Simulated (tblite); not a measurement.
Compound: C₄H₂F₃NSSe.
Bonds: F1–C2, C2–F3, C2–F4, C2–S5, S5–C6, C6–C7 (aromatic), C7–C8 (aromatic), C8–N9 (aromatic), N9–Se10 (aromatic), C6–Se10 (aromatic). Hydrogens: H11 on C7; H12 on C8.

Computed with GFN2-xTB (tblite), gas phase: L-BFGS steps from a force-field or distance-geometry start until the largest atomic force falls under 0.01 eV/Å.

Step 34: E = -900.4651 eV
```
atom  x, y, z in Å  |  force x, y, z in eV/Å
F1     -1.7474    1.6465    0.7907    0.026  -0.015   0.013
C2     -2.1853    0.4337    0.4389    0.005  -0.023  -0.015
F3     -2.0918    0.3596   -0.8893   -0.058   0.055  -0.036
F4     -3.4619    0.3457    0.7728   -0.038   0.004  -0.006
S5     -1.2092   -0.8981    1.2261    0.007  -0.013   0.013
C6      0.3322   -0.3673    0.5511    0.023  -0.019   0.029
C7      0.9499   -0.8907   -0.5526    0.002   0.006  -0.006
C8      2.1649   -0.2283   -0.8153    0.009   0.011  -0.016
N9      2.5304    0.7437   -0.0257   -0.005   0.002   0.023
Se10    1.3611    1.0119    1.2697    0.015   0.040   0.017
H11     0.5450   -1.6855   -1.1516    0.017  -0.032   0.014
H12     2.8133   -0.4717   -1.6408   -0.002  -0.018  -0.030
```

Step 35: E = -900.4656 eV
```
atom  x, y, z in Å  |  force x, y, z in eV/Å
F1     -1.7471    1.6464    0.7907    0.026  -0.025   0.013
C2     -2.1856    0.4344    0.4374    0.009  -0.044   0.004
F3     -2.0942    0.3623   -0.8910   -0.057   0.051  -0.025
F4     -3.4617    0.3452    0.7741   -0.028   0.008  -0.014
S5     -1.2085   -0.9012    1.2228   -0.021   0.024   0.007
C6      0.3328   -0.3670    0.5529    0.038  -0.028   0.008
C7      0.9503   -0.8909   -0.5509    0.018   0.008  -0.018
C8      2.1654   -0.2280   -0.8152    0.000   0.008  -0.013
N9      2.5308    0.7446   -0.0256   -0.014  -0.018   0.005
Se10    1.3620    1.0129    1.2709    0.014   0.029   0.004
H11     0.5449   -1.6875   -1.1490    0.029  -0.007   0.029
H12     2.8122   -0.4720   -1.6430   -0.014  -0.005   0.000
```

Step 36: E = -900.4661 eV
```
atom  x, y, z in Å  |  force x, y, z in eV/Å
F1     -1.7523    1.6475    0.7906    0.035  -0.023   0.015
C2     -2.1883    0.4353    0.4359    0.015  -0.055   0.011
F3     -2.1017    0.3670   -0.8931   -0.046   0.040  -0.015
F4     -3.4630    0.3417    0.7766   -0.036   0.007  -0.013
S5     -1.2074   -0.9008    1.2196   -0.033   0.042   0.000
C6      0.3352   -0.3657    0.5540    0.036  -0.028  -0.008
C7      0.9518   -0.8904   -0.5503    0.021   0.001  -0.022
C8      2.1677   -0.2286   -0.8153   -0.005  -0.005  -0.018
N9      2.5341    0.7427   -0.0244   -0.003  -0.015  -0.012
Se10    1.3664    1.0133    1.2724    0.006   0.011  -0.008
H11     0.5460   -1.6891   -1.1467    0.036   0.017   0.039
H12     2.8127   -0.4735   -1.6454   -0.025   0.007   0.030
```

Step 37: E = -900.4667 eV
```
atom  x, y, z in Å  |  force x, y, z in eV/Å
F1     -1.7494    1.6464    0.7911    0.027  -0.046   0.012
C2     -2.1880    0.4350    0.4342   -0.013  -0.030   0.013
F3     -2.1059    0.3719   -0.8956   -0.032   0.025   0.009
F4     -3.4633    0.3429    0.7769    0.001   0.007  -0.015
S5     -1.2083   -0.9036    1.2169   -0.031   0.058  -0.013
C6      0.3370   -0.3680    0.5568    0.029  -0.016  -0.019
C7      0.9528   -0.8913   -0.5487    0.027   0.002  -0.011
C8      2.1675   -0.2275   -0.8159   -0.013  -0.004   0.000
N9      2.5332    0.7441   -0.0246   -0.001  -0.021  -0.033
Se10    1.3669    1.0148    1.2736   -0.006  -0.019  -0.026
H11     0.5487   -1.6929   -1.1425    0.036   0.027   0.038
H12     2.8102   -0.4724   -1.6482   -0.025   0.016   0.044
```

Q: Estimate the geometry and energy of step 38. (The exact step hangs on the optimiser's Hessian estimate; all steps are aligned on step 37, rigid shifts and turns removed.)

A: E = -900.4672 eV, largest force 0.052 eV/Å
```
atom  x, y, z in Å  |  force x, y, z in eV/Å
F1     -1.7482    1.6456    0.7917    0.027  -0.043   0.012
C2     -2.1886    0.4352    0.4329   -0.025  -0.004   0.000
F3     -2.1117    0.3771   -0.8977   -0.012   0.009   0.017
F4     -3.4635    0.3437    0.7773    0.000   0.004  -0.004
S5     -1.2100   -0.9037    1.2144   -0.008   0.041  -0.017
C6      0.3394   -0.3711    0.5591    0.006   0.005  -0.019
C7      0.9548   -0.8926   -0.5475    0.015  -0.006   0.004
C8      2.1673   -0.2266   -0.8166   -0.010  -0.011   0.004
N9      2.5326    0.7445   -0.0250    0.012   0.001  -0.032
Se10    1.3678    1.0146    1.2743   -0.016  -0.035  -0.029
H11     0.5535   -1.6975   -1.1381    0.025   0.022   0.024
H12     2.8079   -0.4698   -1.6507   -0.014   0.015   0.040
```

The energy changes by -0.0005 eV. The first-order estimate −F·Δx gives -0.0007 eV and the mean of the old and new forces, exact on a quadratic surface, -0.0005 eV. The step makes an angle of 69° with the force vector and moves no atom by more than 0.008 Å.

The cost below is that of the whole relaxation. Hardware: Intel Xeon at 2.50 GHz, one thread, shared host with 64 logical CPUs at a one-minute load of 60. Cost: 6.0 s wall, 3.2 s CPU.
